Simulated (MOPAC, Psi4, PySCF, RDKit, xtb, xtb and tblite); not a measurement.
Two geometries of SMILES COc1ccc([SeH])s1 (C₅H₆OSSe), singlet, relaxed at GFN2-xTB with one dihedral held; other torsions can differ between them too.

Structure A

```
14

C     -2.4300     1.0062    -0.1857
O     -1.9162    -0.2770     0.0814
C     -0.5789    -0.3999     0.1286
C      0.1029    -1.5519     0.3752
C      1.5044    -1.3751     0.3614
C      1.8784    -0.0944     0.1055
Se     3.6547     0.5771    -0.0041
S      0.5023     0.9443    -0.1291
H     -3.5133     0.9054    -0.1849
H     -2.1238     1.7217     0.5850
H     -2.0925     1.3708    -1.1619
H     -0.3859    -2.4897     0.5592
H      2.2076    -2.1706     0.5355
H      3.2368     1.9318    -0.2884
```

Structure B

```
14

C      2.4339     1.0015    -0.1844
O      1.9188    -0.2788     0.0944
C      0.5817    -0.4016     0.1367
C     -0.1003    -1.5533     0.3863
C     -1.5014    -1.3799     0.3522
C     -1.8758    -0.1041     0.0721
Se    -3.6515     0.5708    -0.0080
S     -0.4984     0.9393    -0.1389
H      3.5172     0.9034    -0.1650
H      2.1138     1.7279     0.5702
H      2.1109     1.3500    -1.1712
H      0.3885    -2.4894     0.5790
H     -2.2055    -2.1757     0.5209
H     -3.2816     1.7713    -0.7261
```

### Question
Which is lower in energy at the level PBE0-D3(BJ)/def2-SVP // GFN2-xTB in Psi4, and by how much?

### Answer
B is lower, by 1.91 kJ/mol (dihedral S8–C6–Se7–H14: 0° in A, 20° in B).

E(B) − E(A) in kJ/mol at the other levels, on the same two geometries: GFN2-xTB (xtb and tblite) -0.03; PBE0/def2-SVP // GFN2-xTB (Psi4) -1.92; PBE/def2-SVP // GFN2-xTB (Psi4) -1.91; PBE-D3(BJ)/def2-SVP // GFN2-xTB (Psi4) -1.89; UFF // GFN2-xTB (RDKit) -2.65; PM6, restricted, heats of formation // GFN2-xTB (MOPAC) -0.60; PM7, restricted, heats of formation // GFN2-xTB (MOPAC) -0.77; GFN1-xTB // GFN2-xTB (xtb) 0.52; restricted B3LYP/6-31G*, spherical d, density fitting // GFN2-xTB (PySCF) -2.25; restricted Hartree-Fock/6-31G*, spherical d, density fitting // GFN2-xTB (PySCF) -2.41; restricted LDA (SVWN5)/6-31G*, spherical d, density fitting // GFN2-xTB (PySCF) -2.28; restricted B3LYP/LANL2DZ, with its core potentials past Ne // GFN2-xTB (PySCF) -2.15.
